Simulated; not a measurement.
Reaction (substitution at a C–Al bond): `C#[C][Al]([OH])[OH]` + `CNCN` → `C#CN(C)CN` + `[OH][AlH][OH]`

Program: an electronic-structure code. Geometries: PBE0-D4/def2-TZVP. ΔE: electronic, gas phase. CCSD(T)/CBS is the MP2 limit (def2-TZVPP, def2-QZVPP) plus CCSD(T) − MP2 in def2-TZVPP, frozen cores. This one scheme is used for every species. Functionals use def2-TZVPP. B3LYP here is the variant with VWN-RPA as its local correlation; programs differ in this. Each species was taken in one conformer, which may not be the lowest.

```tsv
level	ΔE (kJ/mol)	difference from CCSD(T)/CBS
PBE-D4	78.4	-22.9
B3LYP-D4	86.2	-15.1
ωB97M-V	92.5	-8.8
PBE0	85.5	-15.8
B3LYP	90.8	-10.5
MP2/def2-TZVPP	96.1	-5.2
SCS-MP2/def2-TZVPP	99.2	-2.1
CCSD/def2-TZVPP	102.5	1.2
CCSD(T)/def2-TZVPP	100.5	-0.8
HF/CBS(def2)	103.0	1.7
CCSD(T)/CBS	101.3	0
```

Largest T1 diagnostic among the species: 0.013.

The D4 term adds −4.5 kJ/mol with B3LYP and −2.6 kJ/mol with PBE0; it sums over pairs of atoms, weighted by their polarisabilities, and B3LYP, whose exchange is more repulsive, gets the larger term. From PBE to PBE0 (25 % exact exchange), in def2-TZVPP and without D4, ΔE moves by +4.1 kJ/mol.

CCSD(T)/CBS has its own doubt, a few kJ/mol and more with outer-core shells, so smaller differences from it don't rank the levels.

Wall-clock times of runs on species here (6 to 14 atoms): PBE-D4/def2-TZVPP single point (4 runs), 0.45 to 3.9 s each; CCSD(T)/def2-TZVPP single point (4 runs), 2.7 s to 16 min each. They ran on 2 to 4 threads of various Arm Neoverse and Intel Xeon processors. The hosts were shared, and the program was a development build.
